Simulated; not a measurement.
All-electron atom: Eu XXII in [Kr] 4d6 (the NIST ground configuration). Method: scalar-relativistic Kohn-Sham, Wu-Cohen GGA, spin-unpolarised, spherical densities, finite nucleus; Fermi nuclear charge, rms radius 5.1115 fm; computed with a radial shooting solver on a logarithmic mesh with Libxc functionals.

Local quantities along the radius. ELF = 1/(1 + alpha^2) is the electron localisation function; alpha = (tau - tau_W)/tau_unif compares the Pauli kinetic energy density with that of the uniform gas. tau is taken from the large components.

r (bohr)     ELF    alpha
0.0009054  0.999  0.02393
0.001179   0.999  0.02432
0.001535   0.999  0.02528
0.001999   0.999  0.02703
0.002582   0.999  0.02978
0.003362   0.999  0.03426
0.004378   0.998  0.04144
0.005656   0.997  0.05287
0.007364   0.995  0.07324
0.009589   0.988   0.1113
0.01249    0.966   0.1886
0.01613    0.891   0.3494
0.021      0.671   0.7000
0.02735    0.395    1.239
0.03561    0.338    1.399
0.046      0.518   0.9650
0.0599     0.719   0.6257
0.07799    0.715   0.6319
0.1016     0.464    1.075
0.1312     0.343    1.385
0.1708     0.602   0.8124
0.2224     0.759   0.5639
0.2873     0.520   0.9601
0.3741     0.208    1.954
0.4872     0.650   0.7342
0.6344     0.792   0.5119
0.8195     0.563   0.8810
1.067      0.097    3.053
1.389      0.002    21.75
1.809      0.000    370.9

On this mesh the ELF has minima near r = 0.031, 0.13, 0.37 bohr, which separate the shells, and maxima near 0.068 (0.75), 0.22 (0.76), 0.63 (0.79).

Run time: the run behind this took 0.1 s (wall time) on one thread (processor not recorded).
